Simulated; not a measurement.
Excited configurations of Rf11+: one electron is placed in a higher orbital outside [Rn] 5f6. The ground configuration is [Rn] 5f7. All-electron calculation, scalar-relativistic Kohn-Sham, r2SCAN, spin-polarised, spherical densities, finite nucleus; open shells are filled with parallel spins first (spin-orbit coupling, left out, can overturn this in heavy ions); meta-GGA in the generalised Kohn-Sham scheme; Fermi nuclear charge, rms radius 5.95 fm (estimated from 0.836 A^(1/3) + 0.57 fm). Program: a radial shooting solver on a logarithmic mesh with Libxc functionals. Excitation = E - E(ground); binding = E(ion) - E, where the ion is the core of charge +12; n* = 12/sqrt(2 binding) in atomic units. These energies are relativistic, and a one-electron ion of charge +12 with no core already has n* below n in this formula (scalar-relativistic equation, point nucleus: 6d 5.999, 6f 5.999, 7s 6.997, 7p 6.998, 7d 6.999, 7f 6.999). The quantum defect is therefore taken as that value minus n*, so that it holds no relativistic shift of the bare ion.

| outer orbital | excitation (eV) | binding (eV) | n* | quantum defect | eigenvalue (eV) | <r> (bohr) |
|---|---|---|---|---|---|---|
| 6d | 70.198 | 157.19 | 3.530 | 2.469 | -149.89 | 1.424 |
| 6f | 120.76 | 106.62 | 4.287 | 1.713 | -101.28 | 1.850 |
| 7s | 92.436 | 134.95 | 3.810 | 3.186 | -130.40 | 1.874 |
| 7p | 114.23 | 113.16 | 4.161 | 2.837 | -109.23 | 2.160 |
| 7d | 136.38 | 91.007 | 4.640 | 2.359 | -87.478 | 2.534 |
| 7f | 158.33 | 69.053 | 5.327 | 1.673 | -66.083 | 3.111 |

The Delta-SCF ionisation energy is 227.39 eV (NIST Atomic Spectra Database: 225 eV, theoretical). Self-interaction in the functional shifts the binding energies and quantum defects, so they are the method's values and not measured ones. Open shells are spherical and high-spin; term and fine-structure splittings are not resolved. Spin-orbit splitting is averaged out at the scalar-relativistic level.

Run times: 8 timed runs behind this took 0.28 to 0.35 s of wall time each (median 0.31 s), on one thread (processor not recorded).
